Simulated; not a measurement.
The numbers below are computed, except where a source is named.
Trend from O4+ to Po4+: ionisation energy by Delta-SCF between NIST ground configurations, and size. Level of theory: Dirac Kohn-Sham, PBEsol, spin-unpolarised, spherical densities, point nucleus (a radial shooting solver on a logarithmic mesh with Libxc functionals).

species	configuration	configuration of the ion	IE (eV)	NIST (eV)	kind	-e(HOMO) (eV)	outermost	<r> outermost (bohr)	r at 0.001 e/bohr^3 (bohr)
O4+	[He] 2s2	[He] 2s1	113.91	113.90	exp.	102.38 (2s1/2)	2s1/2	0.932	2.13
S4+	[Ne] 3s2	[Ne] 3s1	73.127	72.595	exp.	65.850 (3s1/2)	3s1/2	1.47	2.80
Se4+	[Ar] 3d10 4s2	[Ar] 3d10 4s1	68.536	68.3	semi-emp.	61.740 (4s1/2)	4s1/2	1.59	2.93
Te4+	[Kr] 4d10 5s2	[Kr] 4d10 5s1	59.125	59	exp.	53.300 (5s1/2)	5s1/2	1.86	3.24
Po4+	[Hg]	[Xe] 4f14 5d10 6s1	59.713	57	theory	53.904 (6s1/2)	6s1/2	1.88	3.27

Reference values: NIST Atomic Spectra Database (exp. = measured, semi-emp. = semi-empirical, theory = theoretical value adopted there). Spin polarisation and multiplet splitting are left out, so open shells lie too high by an amount that depends on their filling. Nuclear size, the Breit interaction and QED, all absent here, shift the 1s and 2s values of heavy ions.

Beside tabulated values, note that spin-unpolarised runs miss the spin-polarisation part of the exchange energy of open shells.

Time and hardware: 10 timed runs behind this needed 0.02 to 0.13 s of wall time each (median 0.07 s), on one thread (processor not recorded).
